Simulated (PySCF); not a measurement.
PySCF input file for acetate (C2H3O2), SMILES CC(=O)[O-], charge -1, PBE/def2-TZVPD. Coordinates come from a PBE0-D3(BJ)/def2-SVPD optimisation.

```python
import numpy as np
from pyscf import gto, scf, dft, lo
from pyscf.data import radii
from pyscf.prop.polarizability import rks as pol

mol = gto.M(
    atom='''
    C    -1.33317955   -0.17160114    0.01265283
    C     0.20557117    0.02023868   -0.00431484
    O     0.89515711   -1.02031639   -0.09021792
    O     0.59299622    1.20796537    0.07536372
    H    -1.73563487    0.19888129    0.96903297
    H    -1.61224365   -1.22722719   -0.11630737
    H    -1.79169778    0.43532888   -0.78391987
    ''',
    basis='def2-TZVPD',
    charge=-1,
    spin=0,
    max_memory=1600,
    verbose=4,
)
mf = dft.RKS(mol, xc='pbe').density_fit(auxbasis='def2-universal-jkfit')
mf.grids.level = 3
mf.conv_tol = 1e-10
mf.max_cycle = 100
mf.kernel()
mf.analyze()

# [left out here: the lines that compute and print the populations, bond orders and multipoles]
```

Log of the run:

```
PySCF version 2.14.0

[INPUT] verbose = 4
[INPUT] num. atoms = 7
[INPUT] num. electrons = 32
[INPUT] charge = -1
[INPUT] spin (= nelec alpha-beta = 2S) = 0
[INPUT] symmetry False subgroup None
[INPUT] Mole.unit = angstrom
[INPUT] Symbol           X                Y                Z      unit          X                Y                Z       unit  Magmom
[INPUT]  1 C     -1.333179550000  -0.171601140000   0.012652830000 AA   -2.519344224371  -0.324279157263   0.023910383401 Bohr   0.0
[INPUT]  2 C      0.205571170000   0.020238680000  -0.004314840000 AA    0.388473210406   0.038245562323  -0.008153865871 Bohr   0.0
[INPUT]  3 O      0.895157110000  -1.020316390000  -0.090217920000 AA    1.691601776357  -1.928118537505  -0.170487160328 Bohr   0.0
[INPUT]  4 O      0.592996220000   1.207965370000   0.075363720000 AA    1.120600448702   2.282723717259   0.142416790528 Bohr   0.0
[INPUT]  5 H     -1.735634870000   0.198881290000   0.969032970000 AA   -3.279874556545   0.375831169400   1.831206918974 Bohr   0.0
[INPUT]  6 H     -1.612243650000  -1.227227190000  -0.116307370000 AA   -3.046698944569  -2.319123281720  -0.219789075568 Bohr   0.0
[INPUT]  7 H     -1.791697780000   0.435328880000  -0.783919870000 AA   -3.385818102191   0.822652357314  -1.481393857905 Bohr   0.0

nuclear repulsion = 112.006125581661
number of shells = 69
number of NR pGTOs = 247
number of NR cGTOs = 181
basis = def2-TZVPD
ecp = {}


[settings echo left out]
init E= -228.607309171082
  HOMO = -0.343634478403366  LUMO = -0.0769295941862964  gap/eV = 7.25741
cycle= 1 E= -228.070112127166  delta_E= 0.537  |g|= 1.23  |ddm|= 2.24
  HOMO = 0.196159690660149  LUMO = 0.200609983580826  gap/eV = 0.12110
cycle= 2 E= -222.102135406252  delta_E= 5.97  |g|= 4.06  |ddm|=  484
  HOMO = -0.103440334765292  LUMO = 0.0881954842953405  gap/eV = 5.21468
cycle= 3 E= -228.27191185248  delta_E= -6.17  |g|= 0.589  |ddm|=  484
  HOMO = 0.00514144081687817  LUMO = 0.126536673970186  gap/eV = 3.30333
cycle= 4 E= -228.341428738141  delta_E= -0.0695  |g|= 0.362  |ddm|= 0.955
  HOMO = 0.0301936070349136  LUMO = 0.132048463472216  gap/eV = 2.77161
cycle= 5 E= -228.35517034141  delta_E= -0.0137  |g|= 0.276  |ddm|= 0.686
  HOMO = 0.0201835098263583  LUMO = 0.133130782328713  gap/eV = 3.07345
cycle= 6 E= -228.368859766814  delta_E= -0.0137  |g|= 0.0623  |ddm|= 0.375
  HOMO = 0.0161931421315143  LUMO = 0.133569554038083  gap/eV = 3.19397
cycle= 7 E= -228.369678975648  delta_E= -0.000819  |g|= 0.00937  |ddm|= 0.0932
  HOMO = 0.0155130762468034  LUMO = 0.13325092406793  gap/eV = 3.20381
cycle= 8 E= -228.369693397275  delta_E= -1.44e-05  |g|= 0.00333  |ddm|= 0.0106
  HOMO = 0.0151693409672109  LUMO = 0.133088497169123  gap/eV = 3.20874
cycle= 9 E= -228.369696100656  delta_E= -2.7e-06  |g|= 0.00105  |ddm|= 0.0104
  HOMO = 0.0151825147575872  LUMO = 0.133098083584571  gap/eV = 3.20865
cycle= 10 E= -228.369696333938  delta_E= -2.33e-07  |g|= 0.00021  |ddm|= 0.00152
  HOMO = 0.0151716950478849  LUMO = 0.133106145162561  gap/eV = 3.20916
cycle= 11 E= -228.369696345425  delta_E= -1.15e-08  |g|= 3.94e-05  |ddm|= 0.000514
  HOMO = 0.0151708821659212  LUMO = 0.1331062064165  gap/eV = 3.20918
cycle= 12 E= -228.369696345832  delta_E= -4.06e-10  |g|= 5e-06  |ddm|= 7.43e-05
  HOMO = 0.0151713039938991  LUMO = 0.133106161082743  gap/eV = 3.20917
cycle= 13 E= -228.369696345837  delta_E= -5.8e-12  |g|= 1.55e-06  |ddm|= 8.41e-06
  HOMO = 0.0151716085127665  LUMO = 0.13310618397497  gap/eV = 3.20916
Extra cycle  E= -228.369696345837  delta_E= 5.68e-14  |g|= 2.16e-06  |ddm|= 5.25e-06
converged SCF energy = -228.369696345837
**** SCF Summaries ****
Total Energy =                        -228.369696345837269
Nuclear Repulsion Energy =             112.006125581661237
One-electron Energy =                 -541.278189540026005
Two-electron Energy =                  200.902367612527485
Two-electron Coulomb Energy =          230.005756247263150
DFT Exchange-Correlation Energy =      -29.103388634735666
HOMO-LUMO gap [eV] =                     3.209163258006841
**** MO energy ****
MO #1   energy= -18.4895460930756  occ= 2
MO #2   energy= -18.4880444517313  occ= 2
MO #3   energy= -9.75696233373583  occ= 2
MO #4   energy= -9.69704755787375  occ= 2
MO #5   energy= -0.732835323463782 occ= 2
MO #6   energy= -0.649941980201362 occ= 2
MO #7   energy= -0.461342471334266 occ= 2
MO #8   energy= -0.247009209636801 occ= 2
MO #9   energy= -0.201493391488199 occ= 2
MO #10  energy= -0.190521622739775 occ= 2
MO #11  energy= -0.173489324786811 occ= 2
MO #12  energy= -0.138088271920579 occ= 2
MO #13  energy= -0.120651244490456 occ= 2
MO #14  energy= -0.0140925991903451 occ= 2
MO #15  energy= 0.0043832559083116 occ= 2
MO #16  energy= 0.0151716085127665 occ= 2
MO #17  energy= 0.13310618397497   occ= 0
MO #18  energy= 0.165821088821757  occ= 0
MO #19  energy= 0.177567866525793  occ= 0
MO #20  energy= 0.179382480627742  occ= 0
MO #21  energy= 0.206067632296913  occ= 0
MO #22  energy= 0.208859424514706  occ= 0
[...]
pop of  0 C 5s            0.00064
pop of  0 C 6s            0.00022
pop of  0 C 2px           1.10718
pop of  0 C 2py           1.10587
pop of  0 C 2pz           1.10959
pop of  0 C 3px           0.00300
pop of  0 C 3py           0.00409
pop of  0 C 3pz           0.00125
pop of  0 C 4px           0.00142
pop of  0 C 4py           0.00069
pop of  0 C 4pz           0.00017
pop of  0 C 3dxy          0.00315
pop of  0 C 3dyz          0.00098
pop of  0 C 3dz^2         0.00092
pop of  0 C 3dxz          0.00066
pop of  0 C 3dx2-y2       0.00095
pop of  0 C 4dxy          0.00215
pop of  0 C 4dyz          0.00093
pop of  0 C 4dz^2         0.00080
pop of  0 C 4dxz          0.00004
pop of  0 C 4dx2-y2       0.00035
pop of  0 C 5dxy          0.00142
pop of  0 C 5dyz          0.00067
pop of  0 C 5dz^2         0.00029
pop of  0 C 5dxz          0.00019
pop of  0 C 5dx2-y2       0.00060
pop of  0 C 4f-3          0.00031
pop of  0 C 4f-2          0.00014
pop of  0 C 4f-1          0.00065
pop of  0 C 4f+0          0.00011
pop of  0 C 4f+1          0.00040
pop of  0 C 4f+2          0.00007
pop of  0 C 4f+3          0.00077
pop of  1 C 1s            1.99986
pop of  1 C 2s            0.86368
pop of  1 C 3s            0.01223
pop of  1 C 4s            0.00109
pop of  1 C 5s            0.00044
pop of  1 C 6s            0.00009
pop of  1 C 2px           0.90866
pop of  1 C 2py           0.83374
pop of  1 C 2pz           0.86212
pop of  1 C 3px           0.01152
pop of  1 C 3py           0.01506
pop of  1 C 3pz           0.00148
pop of  1 C 4px           0.00038
pop of  1 C 4py           0.00140
pop of  1 C 4pz           0.00005
pop of  1 C 3dxy          0.00440
pop of  1 C 3dyz          0.00972
pop of  1 C 3dz^2         0.00114
pop of  1 C 3dxz          0.00057
pop of  1 C 3dx2-y2       0.00574
pop of  1 C 4dxy          0.00092
pop of  1 C 4dyz          0.00077
pop of  1 C 4dz^2         0.00011
pop of  1 C 4dxz          0.00025
pop of  1 C 4dx2-y2       0.00026
pop of  1 C 5dxy          0.00101
pop of  1 C 5dyz          0.00191
pop of  1 C 5dz^2         0.00019
pop of  1 C 5dxz          0.00002
pop of  1 C 5dx2-y2       0.00141
pop of  1 C 4f-3          0.00037
pop of  1 C 4f-2          0.00005
pop of  1 C 4f-1          0.00086
pop of  1 C 4f+0          0.00049
pop of  1 C 4f+1          0.00040
pop of  1 C 4f+2          0.00009
pop of  1 C 4f+3          0.00122
pop of  2 O 1s            1.99993
pop of  2 O 2s            1.71167
pop of  2 O 3s            0.01080
pop of  2 O 4s            0.00229
pop of  2 O 5s            0.00124
pop of  2 O 6s            0.00044
pop of  2 O 2px           1.73235
pop of  2 O 2py           1.59529
pop of  2 O 2pz           1.55295
pop of  2 O 3px           0.01037
pop of  2 O 3py           0.00651
pop of  2 O 3pz           0.00488
pop of  2 O 4px           0.00087
pop of  2 O 4py           0.00165
pop of  2 O 4pz           0.00009
pop of  2 O 5px           0.00076
pop of  2 O 5py           0.00072
pop of  2 O 5pz           0.00005
pop of  2 O 3dxy          0.00520
pop of  2 O 3dyz          0.00112
pop of  2 O 3dz^2         0.00191
pop of  2 O 3dxz          0.00097
pop of  2 O 3dx2-y2       0.00182
pop of  2 O 4dxy          0.00086
pop of  2 O 4dyz          0.00017
pop of  2 O 4dz^2         0.00040
pop of  2 O 4dxz          0.00008
pop of  2 O 4dx2-y2       0.00043
pop of  2 O 5dxy          0.00031
pop of  2 O 5dyz          0.00114
pop of  2 O 5dz^2         0.00014
pop of  2 O 5dxz          0.00012
pop of  2 O 5dx2-y2       0.00129
pop of  2 O 4f-3          0.00014
pop of  2 O 4f-2          0.00012
pop of  2 O 4f-1          0.00014
pop of  2 O 4f+0          0.00005
pop of  2 O 4f+1          0.00006
pop of  2 O 4f+2          0.00001
pop of  2 O 4f+3          0.00048
pop of  3 O 1s            1.99993
pop of  3 O 2s            1.71188
pop of  3 O 3s            0.01075
pop of  3 O 4s            0.00219
pop of  3 O 5s            0.00119
pop of  3 O 6s            0.00044
pop of  3 O 2px           1.80637
pop of  3 O 2py           1.51477
pop of  3 O 2pz           1.56531
pop of  3 O 3px           0.01358
pop of  3 O 3py           0.00380
pop of  3 O 3pz           0.00493
pop of  3 O 4px           0.00101
pop of  3 O 4py           0.00168
pop of  3 O 4pz           0.00008
pop of  3 O 5px           0.00062
pop of  3 O 5py           0.00101
pop of  3 O 5pz           0.00008
pop of  3 O 3dxy          0.00285
pop of  3 O 3dyz          0.00160
pop of  3 O 3dz^2         0.00189
pop of  3 O 3dxz          0.00048
pop of  3 O 3dx2-y2       0.00417
pop of  3 O 4dxy          0.00082
pop of  3 O 4dyz          0.00012
pop of  3 O 4dz^2         0.00039
pop of  3 O 4dxz          0.00010
pop of  3 O 4dx2-y2       0.00047
pop of  3 O 5dxy          0.00108
pop of  3 O 5dyz          0.00121
pop of  3 O 5dz^2         0.00013
pop of  3 O 5dxz          0.00002
pop of  3 O 5dx2-y2       0.00056
pop of  3 O 4f-3          0.00027
pop of  3 O 4f-2          0.00006
pop of  3 O 4f-1          0.00018
pop of  3 O 4f+0          0.00005
pop of  3 O 4f+1          0.00002
pop of  3 O 4f+2          0.00007
pop of  3 O 4f+3          0.00034
pop of  4 H 1s            0.89383
pop of  4 H 2s            0.00360
pop of  4 H 3s            0.00200
pop of  4 H 2px           0.00121
pop of  4 H 2py           0.00045
pop of  4 H 2pz           0.00030
pop of  4 H 3px           0.00133
pop of  4 H 3py           0.00099
pop of  4 H 3pz           0.00031
pop of  5 H 1s            0.89992
pop of  5 H 2s            0.00403
pop of  5 H 3s            0.00210
pop of  5 H 2px           0.00135
pop of  5 H 2py           0.00068
pop of  5 H 2pz           0.00022
pop of  5 H 3px           0.00192
pop of  5 H 3py           0.00046
pop of  5 H 3pz           0.00040
pop of  6 H 1s            0.89452
pop of  6 H 2s            0.00367
pop of  6 H 3s            0.00202
pop of  6 H 2px           0.00120
pop of  6 H 2py           0.00054
pop of  6 H 2pz           0.00026
pop of  6 H 3px           0.00141
pop of  6 H 3py           0.00086
pop of  6 H 3pz           0.00039
 [note: PySCF takes these on meta-Lowdin orbitals]
 ** Mulliken atomic charges  **
charge of    0C =     -0.42997
charge of    1C =      0.45628
charge of    2O =     -0.64981
charge of    3O =     -0.65653
charge of    4H =      0.09599
charge of    5H =      0.08891
charge of    6H =      0.09513

WARN: System has nonzero charge -1; the dipole moment is origin-dependent.
Location of origin: [0. 0. 0.]

Dipole moment(X, Y, Z, Debye): -3.36195, -0.43887,  0.03275
Mulliken charges [-0.511   0.3033 -0.6171 -0.6279  0.1284  0.1797  0.1447] spin [0. 0. 0. 0. 0. 0. 0.]
lowdin charges [-0.0884 -0.8433 -0.0981 -0.1024  0.046   0.041   0.0452] spin [0. 0. 0. 0. 0. 0. 0.]
meta_lowdin charges [-0.43    0.4563 -0.6498 -0.6565  0.096   0.0889  0.0951] spin [0. 0. 0. 0. 0. 0. 0.]
IAO charges [-0.5167  0.4832 -0.6664 -0.6749  0.1277  0.1203  0.1268] spin [0. 0. 0. 0. 0. 0. 0.]
bond order C1-C2: Mayer 0.992, Wiberg (Lowdin) 1.164
bond order C1-O3: Mayer 0.081, Wiberg (Lowdin) 0.384
bond order C2-O3: Mayer 1.511, Wiberg (Lowdin) 2.618
bond order C1-O4: Mayer 0.058, Wiberg (Lowdin) 0.394
bond order C2-O4: Mayer 1.514, Wiberg (Lowdin) 2.612
bond order O3-O4: Mayer 0.005, Wiberg (Lowdin) 0.586
bond order C1-H5: Mayer 0.967, Wiberg (Lowdin) 0.886
bond order C2-H5: Mayer 0.057, Wiberg (Lowdin) 0.165
bond order C1-H6: Mayer 1.012, Wiberg (Lowdin) 0.892
bond order C2-H6: Mayer 0.022, Wiberg (Lowdin) 0.152
bond order H5-H6: Mayer 0.030, Wiberg (Lowdin) 0.118
bond order C1-H7: Mayer 0.968, Wiberg (Lowdin) 0.887
bond order C2-H7: Mayer 0.046, Wiberg (Lowdin) 0.163
bond order H5-H7: Mayer 0.038, Wiberg (Lowdin) 0.120
bond order H6-H7: Mayer 0.029, Wiberg (Lowdin) 0.117
dipole / D [-3.362  -0.4389  0.0327] traceless quadrupole (Buckingham) / D A [[-2.5165  0.5296  0.2472]
 [ 0.5296 -6.2974 -1.1014]
 [ 0.2472 -1.1014  8.8139]]
ESP charges [-0.6212  1.0974 -0.8722 -0.875   0.0907  0.0897  0.0905]
Isotropic polarizability 52.2721752409
Polarizability anisotropy 24.4944600666
```

Self-consistency was reached.
